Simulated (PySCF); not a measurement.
**Ionisation energy of Cf by level of theory**

Cf [Rn] 5f10 7s2 (high-spin determinant) → Cf⁺ [Rn] 5f10 7s1 (high-spin determinant), as a difference of total energies. Calculation: PySCF 2.14, in cc-pwCVTZ-X2C; scalar relativity by spin-free X2C-1e. Correlated levels: valence: [Xe] 4f14 5d10 frozen; valence and next inner shell: [Kr] 4d10 4f14 frozen. The calculations carry no spin-orbit coupling.

```
                                method  ionisation energy (eV)  error (eV)
                                   UHF                   5.075      -1.207
                                   LDA                   6.494      +0.212
                                   PBE                   6.222      -0.060
                                  PBE0                   6.070      -0.212
                                r2SCAN                   5.962      -0.320
                         MP2 (valence)                   6.276      -0.006
                     SCS-MP2 (valence)                   6.284      +0.002
    MP2 (valence and next inner shell)                   6.316      +0.034
SCS-MP2 (valence and next inner shell)                   6.304      +0.022
```

Reference: 6.282 eV (measured; NIST Atomic Spectra Database, ionization energies).

One determinant can mix LS terms or lose the atom's symmetry, so its energy needn't be that of a pure term.
